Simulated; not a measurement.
Q: Method: scalar-relativistic Kohn-Sham, LB94 model potential, spin-polarised, spherical densities, finite nucleus; open shells are filled with parallel spins first (spin-orbit coupling, left out, can overturn this in heavy ions); Fermi nuclear charge, rms radius of each element as measured or else 0.836 A^(1/3) + 0.57 fm; computed with a radial shooting solver on a logarithmic mesh with Libxc functionals. Response by self-consistent Sternheimer equations with the Hartree and adiabatic LDA kernel, the relativistic mass of each level held fixed and spin-orbit coupling left out. For heavy and open-shell atoms this level of theory can miss by tens of per cent. Rank F, Al, Zn2+, Bh, F+, Br+, Tb+, Se (NIST ground configurations) by static dipole polarisability, largest first.

A: Al 57.23, Tb+ 53.71, Bh 44.03, Se 24.82, Br+ 12.18, F 3.543, Zn2+ 2.564, F+ 1.792 bohr^3.

Run times: 8 timed runs behind this needed 0.68 to 5.2 s of wall time each (median 1.4 s), on one thread (processor not recorded).
